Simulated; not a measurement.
Reactions of C4H6F4, SMILES `CC(F)(CF)C(F)F`.

Gas-phase electronic energies from the program, PBE0-D4/def2-TZVP geometries. CCSD(T)/CBS is the MP2 limit (def2-TZVPP, def2-QZVPP) plus CCSD(T) − MP2 in def2-TZVPP, frozen cores. This one scheme is used for every species. Functionals use def2-TZVPP. Each species was taken in one conformer, which may not be the lowest.

```json
{"reaction": "`CC(F)(CF)C(F)F` + `CBS` → `CB(S)CF` + `CC(F)C(F)F`", "ωB97M-V (kcal/mol)": "-4.1", "PBE0-D4 (kcal/mol)": "-5.3", "CCSD(T)/CBS(def2) (kcal/mol)": "-4.0"}
{"reaction": "`CC(F)(CF)C(F)F` → `CC(F)(F)CC(F)F`", "ωB97M-V (kcal/mol)": "-12.4", "PBE0-D4 (kcal/mol)": "-12.7", "CCSD(T)/CBS(def2) (kcal/mol)": "-12.0"}
{"reaction": "`CC(F)(CF)C(F)F` + `FCF` → `FC(F)C(F)F` + `CC(F)CF`", "ωB97M-V (kcal/mol)": "3.4", "PBE0-D4 (kcal/mol)": "2.5", "CCSD(T)/CBS(def2) (kcal/mol)": "3.7"}
{"reaction": "`CC(F)(CF)C(F)F` + `OBCl` → `OB(Cl)CF` + `CC(F)C(F)F`", "ωB97M-V (kcal/mol)": "-0.3", "PBE0-D4 (kcal/mol)": "-1.5", "CCSD(T)/CBS(def2) (kcal/mol)": "0.1"}
{"reaction": "`CC(F)(CF)C(F)F` + `OC(F)CF` → `FCC(F)OC(F)F` + `CC(F)CF`", "ωB97M-V (kcal/mol)": "3.8", "PBE0-D4 (kcal/mol)": "2.8", "CCSD(T)/CBS(def2) (kcal/mol)": "4.2"}
```

Largest T1 diagnostic: 0.013, for `CBS`.

Wall-clock times of runs on species here (5 to 14 atoms): PBE0-D4/def2-TZVPP single point (12 runs), 0.45 to 15 s each on 2 to 4 threads, plus one NVIDIA H100 GPU for 3 of the runs; CCSD(T)/def2-QZVPP single point (2 runs), 17 s to 4.8 min each on 2 threads. They ran on various AMD EPYC and Arm Neoverse processors (where recorded). Some hosts and some GPUs were shared, and the program was a development build.
